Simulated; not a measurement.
A set of 12 reactions (redistribution), with CCSD(T)/CBS values in kJ/mol:

| reaction | ΔE |
| --- | --- |
| `BN(C)CF` + `CB([SiH3])BCl` → `BB(C)BCl` + `CN([SiH3])CF` | 93.7 |
| `[CH3][GeH]([SiH3])[Cl]` + `C[CH2][Al]([F])[F]` → `C[CH2][GeH]([SiH3])[Cl]` + `[CH3][Al]([F])[F]` | -13.6 |
| `[Br][SnH]([Br])[Br]` + `[Br][Zn][Br]` → `[Br][Sn]([Br])([Br])[Br]` + `[ZnH][Br]` | 47.3 |
| `CB1O[SiH2]1` + `[CH3][GaH][F]` → `FB1O[SiH2]1` + `[CH3][GaH][CH3]` | 0.4 |
| `OPN[SiH3]` + `[AlH2][O][SiH2]S` → `[SiH3]NPS` + `O[SiH2][O][AlH2]` | -45.5 |
| `C#[C][SnH2][C]#C` + `[F][Zr]([F])([F])[F]` → `C#[C][SnH2][F]` + `C#[C][Zr]([F])([F])[F]` | 110.2 |
| `CO[SiH2]N[SiH2]Cl` + `O[SiH2][AlH2]` → `[AlH2][SiH2]Cl` + `CO[SiH2]N[SiH2]O` | -10.2 |
| `Cl[SiH2][SiH2][GeH3]` + `O[SiH2]S[Si](F)(Cl)Cl` → `F[Si](Cl)(Cl)S[SiH2]Cl` + `O[SiH2][SiH2][GeH3]` | 19.5 |
| `FB1CC1` + `[CH3][SnH2][BH][SiH3]` → `[SiH3]BB1CC1` + `[CH3][SnH2][F]` | 11.2 |
| `C=C[SiH2]S[SiH](Cl)Cl` + `[AlH2][CH2][SiH3]` → `[SiH3]C[SiH](Cl)Cl` + `C=C[SiH2][S][AlH2]` | -63.5 |
| `S[SiH2][SeH]` + `CC(=N)C[SeH]` → `S[SiH2]C[SeH]` + `CC(=N)[SeH]` | 66.5 |
| `O[Si](O)(O)Cl` + `[SiH3][SiH2]N[SiH2]Cl` → `O[Si](O)(Cl)N[SiH2]Cl` + `O[SiH2][SiH3]` | 8.3 |

Isolated molecules relaxed with PBE0-D4/def2-TZVP; ΔE leaves out vibrations. CCSD(T)/CBS is the MP2 limit (def2-TZVPP, def2-QZVPP) plus CCSD(T) − MP2 in def2-TZVPP, frozen cores. Functionals use def2-TZVPP. B3LYP here is the variant with VWN-RPA as its local correlation; programs differ in this. def2 core potentials past Kr. For Br, Ga, Ge, Se, Sn, Zr outer-core shells are correlated without core-valence functions, which leaves a few kJ/mol of doubt a bond. Scalar relativity is left out up to krypton. One conformer a species, not always the lowest.

Q: Give the mean, mean absolute and largest difference (level minus CCSD(T)/CBS, kJ/mol) for: PBE-D4, r2SCAN-D4, B3LYP-D4, ωB97X-V, PBE, r2SCAN, MP2/def2-TZVPP, SCS-MP2/def2-TZVPP, CCSD(T)/def2-TZVPP, HF/def2-QZVPP, MP2/def2-QZVPP, HF/CBS(def2), MP2/CBS(def2), CCSD/CBS(def2). (An estimate is asked.)

A: the program gave:
```tsv
level	mean	mean absolute	largest
PBE-D4	-2.3	5.8	-19.6
r2SCAN-D4	-3.0	4.8	-21.1
B3LYP-D4	-2.3	4.3	-13.6
ωB97X-V	0.4	2.7	5.4
PBE	-1.9	5.8	-20.8
r2SCAN	-3.0	4.7	-21.4
MP2/def2-TZVPP	0.2	2.9	-10.1
SCS-MP2/def2-TZVPP	0.3	2.6	6.9
CCSD(T)/def2-TZVPP	0.8	2.3	8.3
HF/def2-QZVPP	2.5	7.2	23.0
MP2/def2-QZVPP	-0.3	2.2	-7.0
HF/CBS(def2)	2.4	7.3	23.2
MP2/CBS(def2)	-0.6	1.9	-5.8
CCSD/CBS(def2)	0.7	1.6	4.6
```

The largest T1 diagnostic in the set is 0.018, for `[F][Zr]([F])([F])[F]` (customary mark 0.02).

CCSD(T)/CBS is a level of theory with its own doubt, and the functionals carry their triple-zeta basis error, so these figures describe this set and don't rank the functionals.

Wall times of runs on species here (3 to 15 atoms): PBE-D4/def2-TZVPP single point (48 runs), 1.2 to 18 s each on 2 to 4 threads, plus one NVIDIA H100 GPU for 6 of the runs; r2SCAN-D4/def2-TZVPP single point (48 runs), 2.5 to 17 s each on 2 to 4 threads, plus one NVIDIA H100 GPU for 6 of the runs; MP2/def2-QZVPP single point (46 runs), 3.9 to 52 s each on 2 to 4 threads, plus one NVIDIA H100 GPU for 8 of the runs; PBE0-D4/def2-TZVP vibrational analysis (31 runs), 22 s to 6.3 min each on 2 to 4 threads, plus one NVIDIA H100 GPU for one of the runs. They ran on various AMD EPYC, Arm Neoverse and Intel Xeon processors (where recorded). Some hosts and some GPUs were shared, so the times are rough. The program was a development build.
